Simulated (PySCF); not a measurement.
HF$_{2}$ (SMILES F.[F-]), charge -1, singlet, geometry from GFN2-xTB; B3LYP/6-31G, IEF-PCM(tetrahydrofuran) in PySCF.

Here is a job for PySCF.
```python
from pyscf import gto, scf, dft, solvent

mol = gto.M(
    atom='''
F    -0.000000   -0.000000   -1.140699
H     0.000000    0.000000    0.000000
F     0.000000    0.000000    1.140699
''',
    basis='6-31g',
    charge=-1,
    spin=0,
    verbose=4,
)

mf = dft.RKS(mol)
mf.xc = 'b3lyp'
mf = mf.PCM()
mf.with_solvent.method = 'IEF-PCM'
mf.with_solvent.eps = 7.4257
mf.with_solvent.lebedev_order = 11
mf.kernel()
mf.analyze()
```

### Question
What does PySCF print? Leave out banner, timings and long lists.

### Answer

```
PySCF version 2.14.0

[INPUT] verbose = 4
[INPUT] num. atoms = 3
[INPUT] num. electrons = 20
[INPUT] charge = -1
[INPUT] spin (= nelec alpha-beta = 2S) = 0
[INPUT] symmetry False subgroup None
[INPUT] Mole.unit = angstrom
[INPUT] Symbol           X                Y                Z      unit          X                Y                Z       unit  Magmom
[...]
nuclear repulsion = 27.1385061605384
number of shells = 12
number of NR pGTOs = 48
number of NR cGTOs = 20
basis = 6-31g
ecp = {}

******** <class 'pyscf.solvent._attach_solvent.PCMRKS'> ********
method = PCMRKS
initial guess = minao
damping factor = 0
level_shift factor = 0
DIIS = <class 'pyscf.scf.diis.CDIIS'>
diis_start_cycle = 1
diis_space = 8
diis_damp = 0
SCF conv_tol = 1e-09
SCF conv_tol_grad = None
SCF max_cycles = 50
direct_scf = True
direct_scf_tol = 1e-13
XC library pyscf.dft.libxc version 7.1.2
    S. Lehtola, C. Steigemann, M. J. T. Oliveira, and M. A. L. Marques,  SoftwareX 7, 1–5 (2018)
XC functionals = b3lyp
    P. J. Stephens, F. J. Devlin, C. F. Chabalowski, and M. J. Frisch,  J. Phys. Chem. 98, 11623 (1994)
radial grids:
    Treutler-Ahlrichs [JCP 102, 346 (1995); DOI:10.1063/1.469408] (M4) radial grids

becke partition: Becke, JCP 88, 2547 (1988); DOI:10.1063/1.454033
pruning grids: <function nwchem_prune>
grids dens level: 3
symmetrized grids: False
atomic radii adjust function: <function treutler_atomic_radii_adjust>
small_rho_cutoff = 0
******** <class 'pyscf.solvent.pcm.PCM'> (In testing) ********

WARN: PCM is an experimental feature. It is still in testing.
Features and APIs may be changed in the future.

lebedev_order = 11 (50 grids per sphere)
eps = 7.4257
frozen = False
Set gradient conv threshold to 3.16228e-05
Initial guess from minao.
tot grids = 38336
PCM E_diel = -0.00032059257984678
Solvent Energy = -0.00032059257984678
init E= -200.031441293826
[...]
PCM E_diel = -0.101644543082302
Solvent Energy = -0.101644543082302
cycle= 1 E= -200.22710322412  delta_E= -0.196  |g|= 0.984  |ddm|= 1.03
[...]
PCM E_diel = -0.101720216866804
Solvent Energy = -0.101720216866804
cycle= 2 E= -200.181282265608  delta_E= 0.0458  |g|= 1.15  |ddm|= 1.06
[...]
PCM E_diel = -0.101612780293712
Solvent Energy = -0.101612780293712
cycle= 3 E= -200.371078964502  delta_E= -0.19  |g|= 0.00845  |ddm|= 0.563
[...]
PCM E_diel = -0.101612277527956
Solvent Energy = -0.101612277527956
cycle= 4 E= -200.371088792545  delta_E= -9.83e-06  |g|= 0.000311  |ddm|= 0.00437
[...]
PCM E_diel = -0.101612277714189
Solvent Energy = -0.101612277714189
cycle= 5 E= -200.371088806837  delta_E= -1.43e-08  |g|= 5.25e-06  |ddm|= 0.000186
[...]
PCM E_diel = -0.101612276473134
Solvent Energy = -0.101612276473134
cycle= 6 E= -200.371088806845  delta_E= -8.41e-12  |g|= 2.46e-07  |ddm|= 8.21e-06
[...]
PCM E_diel = -0.101612276764712
Solvent Energy = -0.101612276764712
Extra cycle  E= -200.371088806845  delta_E= -8.53e-14  |g|= 1.28e-07  |ddm|= 4.09e-07
converged SCF energy = -200.371088806845
**** SCF Summaries ****
Total Energy =                        -200.371088806845449
Nuclear Repulsion Energy =              27.138506160538416
One-electron Energy =                 -341.514645113126107
Two-electron Energy =                  114.106662422506957
Two-electron Coulomb Energy =          135.840074219910804
DFT Exchange-Correlation Energy =      -21.733411797403846
HOMO-LUMO gap [eV] =                    14.094204232596553
**** MO energy ****
[...]
 ** Mulliken pop on meta-lowdin orthogonal AOs  **
 ** Mulliken pop  **
[...]
 ** Mulliken atomic charges  **
charge of    0F =     -0.67158
charge of    1H =      0.34317
charge of    2F =     -0.67158

WARN: System has nonzero charge -1; the dipole moment is origin-dependent.
Location of origin: [0. 0. 0.]

Dipole moment(X, Y, Z, Debye): -0.00000, -0.00000, -0.00000
```
